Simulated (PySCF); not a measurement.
Species: C2H6B2F2.
Numbering: `[CH3:1][BH:2][CH2:3][B:4]([F:5])[F:6]` (hydrogens: H7, H8, H9 on C1; H10 on B2; H11, H12 on C3)

Computed by this run: PBE0-D3(BJ)/def2-SVP geometry optimisation, gas phase in PySCF; density fitting, grid level 1; the optimiser is geomeTRIC in internal coordinates, started from a GFN2-xTB structure with every atom displaced at random (about 0.01 Å).

Step 1: E = -8945.5544 eV
```
atom  x, y, z in Å  |  force x, y, z in eV/Å
C1      1.5517   -0.1518    0.6698    0.237  -0.317   0.040
B2      0.6097   -0.0721   -0.5693   -0.102  -0.120  -0.171
C3     -0.7495    0.7151   -0.5423   -0.276   0.183  -0.218
B4     -1.7743   -0.3341   -0.0010    1.072   0.009   0.128
F5     -1.8676   -0.5185    1.3061   -0.442  -0.035   0.030
F6     -2.3721   -1.2019   -0.7874   -0.417  -0.061  -0.070
H7      2.3124    0.6439    0.5418    0.003   0.005  -0.028
H8      2.1215   -1.1030    0.7290   -0.148   0.280  -0.028
H9      1.0550    0.0381    1.6316   -0.037   0.046   0.042
H10     0.8946   -0.6611   -1.5975    0.057   0.084   0.098
H11    -0.6985    1.5558    0.1655   -0.016   0.010   0.074
H12    -1.0519    1.0561   -1.5478    0.068  -0.085   0.101
```

Step 2: E = -8945.5669 eV
```
atom  x, y, z in Å  |  force x, y, z in eV/Å
C1      1.6006   -0.1369    0.6618    0.025  -0.116   0.034
B2      0.6310   -0.0921   -0.5600    0.009   0.109  -0.081
C3     -0.7372    0.6808   -0.5210    0.282  -0.137   0.293
B4     -1.7604   -0.3691    0.0171   -0.695   0.366  -0.188
F5     -2.0847   -0.5405    1.2899    0.439   0.122   0.082
F6     -2.4606   -1.1110   -0.8203    0.043  -0.275  -0.212
H7      2.3397    0.6732    0.4991   -0.019   0.012  -0.034
H8      2.1903   -1.0659    0.7205   -0.022   0.043   0.003
H9      1.1205    0.0628    1.6322    0.012   0.029  -0.001
H10     0.9253   -0.6703   -1.5869    0.019   0.002   0.023
H11    -0.6937    1.5208    0.1908    0.000  -0.041   0.037
H12    -1.0397    1.0148   -1.5246   -0.093  -0.114   0.044
```

Step 3: E = -8945.6004 eV
```
atom  x, y, z in Å  |  force x, y, z in eV/Å
C1      1.5892   -0.1423    0.6646    0.002  -0.058   0.016
B2      0.6307   -0.0920   -0.5663   -0.027   0.072  -0.007
C3     -0.7374    0.6800   -0.5221    0.117  -0.110   0.004
B4     -1.7736   -0.3622   -0.0019   -0.203   0.235  -0.017
F5     -2.0138   -0.5070    1.2922    0.072  -0.103  -0.037
F6     -2.4697   -1.1374   -0.8175    0.074  -0.009   0.082
H7      2.3262    0.6708    0.5075   -0.006   0.011  -0.025
H8      2.1805   -1.0685    0.7259    0.001   0.003   0.005
H9      1.1015    0.0563    1.6316    0.005   0.016  -0.014
H10     0.9351   -0.6613   -1.5944    0.011   0.003   0.008
H11    -0.6939    1.5108    0.2004   -0.026  -0.042   0.011
H12    -1.0438    1.0194   -1.5215   -0.020  -0.019  -0.025
```

**Question.** Estimate the geometry and energy of step 4. (The exact step hangs on the optimiser's Hessian estimate; all steps are aligned on step 3, rigid shifts and turns removed.)

**Answer.** E = -8945.6023 eV, largest force 0.241 eV/Å
```
atom  x, y, z in Å  |  force x, y, z in eV/Å
C1      1.5778   -0.1432    0.6660    0.017  -0.034  -0.002
B2      0.6285   -0.0934   -0.5718   -0.017  -0.008   0.057
C3     -0.7343    0.6837   -0.5272   -0.086   0.009  -0.036
B4     -1.7810   -0.3426   -0.0013    0.184  -0.155   0.001
F5     -1.9688   -0.5388    1.2938   -0.045   0.071   0.010
F6     -2.4654   -1.1322   -0.8105   -0.091   0.059  -0.014
H7      2.3176    0.6668    0.5044    0.008   0.001  -0.015
H8      2.1652   -1.0708    0.7403    0.002   0.002   0.000
H9      1.0844    0.0682    1.6271    0.004   0.003  -0.005
H10     0.9370   -0.6663   -1.5963    0.007   0.017  -0.001
H11    -0.6854    1.5092    0.1995    0.008   0.029   0.002
H12    -1.0444    1.0261   -1.5253    0.008   0.006   0.002
```

The energy changes by -0.0019 eV. The first-order estimate −F·Δx gives -0.0135 eV and the mean of the old and new forces, exact on a quadratic surface, -0.0020 eV. The step makes an angle of 62° with the force vector and moves no atom by more than 0.055 Å.

What follows is the cost of the whole optimisation. On an Arm Neoverse V1 with one thread (shared host), this took 45 s and 0.46 GiB of memory at its peak.
